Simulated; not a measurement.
Gas-phase electronic energies from the program, PBE0-D4/def2-TZVP geometries. CBS: MP2 limit from def2 TZ/QZ plus the TZ coupled-cluster correction, frozen cores. DFT in def2-TZVPP. B3LYP here is the variant with VWN-RPA as its local correlation; programs differ in this. Each species was taken in one conformer, which may not be the lowest.

Reaction (substitution at a C–O bond): `FCCCOCF` + `OC(O)F` → `OC(F)OCF` + `OCCCF`

| level | ΔE (kJ/mol) | difference from CCSD(T)/CBS |
| --- | --- | --- |
| PBE-D4 | 15.7 | 2.0 |
| r2SCAN-D4 | 14.6 | 0.9 |
| PBE0-D4 | 14.4 | 0.7 |
| B3LYP-D4 | 15.4 | 1.7 |
| ωB97X-V | 14.2 | 0.5 |
| ωB97M-V | 14.4 | 0.7 |
| B2PLYP | 13.5 | -0.2 |
| PBE | 13.8 | 0.1 |
| r2SCAN | 13.9 | 0.2 |
| PBE0 | 12.6 | -1.1 |
| B3LYP | 12.4 | -1.3 |
| HF/def2-TZVPP | 9.0 | -4.7 |
| MP2/def2-TZVPP | 15.0 | 1.3 |
| SCS-MP2/def2-TZVPP | 13.5 | -0.2 |
| CCSD/def2-TZVPP | 13.2 | -0.5 |
| CCSD(T)/def2-TZVPP | 14.3 | 0.6 |
| HF/def2-QZVPP | 8.6 | -5.1 |
| MP2/def2-QZVPP | 14.6 | 0.9 |
| SCS-MP2/def2-QZVPP | 13.0 | -0.7 |
| HF/CBS(def2) | 8.5 | -5.2 |
| MP2/CBS(def2) | 14.5 | 0.8 |
| CCSD/CBS(def2) | 12.6 | -1.1 |
| CCSD(T)/CBS | 13.7 | 0 |

Largest T1 diagnostic among the species: 0.012.

In def2-TZVPP, CCSD(T) changes the Hartree–Fock value by +5.3 kJ/mol (the triples alone add +1.1 kJ/mol) and MP2 changes it by +6.1 kJ/mol.

CCSD(T)/CBS has its own doubt, a few kJ/mol and more with outer-core shells, so smaller differences from it don't rank the levels.

Wall-clock times of runs on species here (7 to 15 atoms): PBE0-D4/def2-TZVPP single point (4 runs), 2.1 to 2.9 s each on 2 to 4 threads, plus one NVIDIA H100 GPU for one of the runs; CCSD(T)/def2-TZVPP single point (4 runs), 8.5 s to 3.7 min each on 2 to 4 threads, plus one NVIDIA H100 GPU for one of the runs. They ran on various AMD EPYC and Arm Neoverse processors. The hosts and some GPUs were shared with other jobs. The program was a development build.
